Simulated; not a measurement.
Pb₄S₃. Charge 0, multiplicity 1. Geometry relaxed at r2SCAN-D4/def2-SVP.

```xyz
7

Pb    1.8414    0.2227    0.9496
Pb   -1.9637    0.1510    1.1615
Pb   -0.5478   -1.9299   -1.0969
Pb   -0.6437    1.3973   -1.6914
S     1.4775   -0.2639   -1.7157
S    -0.0273   -1.6848    1.5352
S    -0.1365    2.1076    0.8577
```

In the def2 sets Pb takes a core potential; there is no spin–orbit coupling. The structure comes from a short search, and lower isomers may exist.

Task: Estimate the harmonic wavenumbers at RKS r2SCAN-D4/def2-SVP (unscaled). Is this a minimum?

Result: 55, 55, 78, 78, 80, 104, 190, 199, 199, 215, 215, 267, 275, 275, 293 cm⁻¹. Yes, no mode is imaginary beyond noise. Zero-point energy 15.4 kJ/mol. It took 3 min on 4 threads of Arm Neoverse V1 on a shared host.
